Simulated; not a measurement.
C₃H₁₂InNO₂ (SMILES CNC.[CH3][In]([OH])[OH]), singlet, at a GFN2-xTB geometry (such geometries of metal compounds can be far from the true shape) (all electrons, no relativity), with bond 3-2 at 2.4 times its length; the program with SC-NEVPT2/STO-3G, CASSCF(4,4).

Input for the program:
Input:
```yaml
crystal:
  periodic: [false, false, false]
  atoms:
    - {symbol: In, position_ang: [0.61418992, 0.14732463, -0.03664653]}
    - {symbol: C, position_ang: [1.06373973, 1.78554237, 1.36582115]}
    - {symbol: H, position_ang: [-0.20418255, 3.91021567, 0.57113483]}
    - {symbol: H, position_ang: [2.13135842, 1.98160071, 1.36043464]}
    - {symbol: H, position_ang: [0.74985196, 1.51388138, 2.36863280]}
    - {symbol: O, position_ang: [1.17555008, -1.74332621, 0.24589629]}
    - {symbol: H, position_ang: [2.07966066, -1.85754157, 0.52707753]}
    - {symbol: O, position_ang: [0.38030155, 0.51152515, -1.95862171]}
    - {symbol: H, position_ang: [0.60467564, -0.26650898, -2.46646966]}
    - {symbol: C, position_ang: [-2.04119339, -1.43743331, -0.57735582]}
    - {symbol: N, position_ang: [-1.61264724, -0.51600923, 0.46303966]}
    - {symbol: C, position_ang: [-2.54101687, 0.58587008, 0.64448706]}
    - {symbol: H, position_ang: [-3.02617935, -1.87075575, -0.36548564]}
    - {symbol: H, position_ang: [-2.07985270, -0.89761236, -1.52430904]}
    - {symbol: H, position_ang: [-1.29718808, -2.22948389, -0.65939564]}
    - {symbol: H, position_ang: [-1.52828936, -1.03859578, 1.33162035]}
    - {symbol: H, position_ang: [-3.56029872, 0.23746533, 0.85481171]}
    - {symbol: H, position_ang: [-2.55059400, 1.18247895, -0.26894852]}
    - {symbol: H, position_ang: [-2.20134807, 1.21794043, 1.46582145]}
basis:
  gaussian:
    orbitals: STO-3G
magnetization: {spin_polarized: false}
correlation: {method: sc_nevpt2, electrons: all, active_space: {window: {electrons: 4, orbitals: 4}}}
```

The log (banner, timings and long lists left out):

```
Functional definition: HF
967 factors; integrals over basis functions are off by at most 7.7e-5 eV
mean field evaluation 1: about -163347.7188 eV, gradient 4.0e1 eV
mean field evaluation 2: about -163348.0042 eV, gradient 4.0e1 eV
mean field evaluation 4: about -163354.8564 eV, gradient 1.0e1 eV
mean field evaluation 8: about -163355.3408 eV, gradient 1.5e-1 eV
mean field evaluation 16: about -163351.2991 eV, gradient 3.0e-4 eV
mean field -163355.34128874 eV, -6003.1980661340 hartree, gradient 6.5e-6 eV, S^2 0.000000; 1 other end points of the search recorded, 0 dependent functions left out; unrestricted orbitals would lower it
reference -163355.34128874 eV, -6003.1980661340 hartree; 51, 51 occupied and 18, 18 virtual orbitals, 967 factors
state -163360.59607911 eV, -6003.3911761181 hartree
state -163360.59607911 eV, -6003.3911761181 hartree; corrected -163368.20111663 eV, -6003.6706560921 hartree
state -163360.43958513 eV, -6003.3854250705 hartree
state -163360.43958513 eV, -6003.3854250705 hartree; corrected -163368.13199580 eV, -6003.6681159486 hartree
state -163360.59607911 eV, -6003.3911761181 hartree; corrected -163368.20111663 eV, -6003.6706560921 hartree
state -163360.39732781 eV, -6003.3838721428 hartree
state -163360.39732781 eV, -6003.3838721428 hartree; corrected -163368.11819391 eV, -6003.6676087384 hartree
state -163360.59607911 eV, -6003.3911761181 hartree; corrected -163368.20111663 eV, -6003.6706560921 hartree
2 active orbitals were swapped for others, from the solution at -163360.43625031 eV, -6003.3853025183 hartree to that at -163360.59293434 eV, -6003.3910605501 hartree; typed "places" are swapped only where nearly empty or full, and so, without "given_window_search", are "orbital_numbers", "shells" and a window whose orbitals a file names under [Active]
Total energy: -163368.20111663 eV, -6003.6706560921 hartree
```
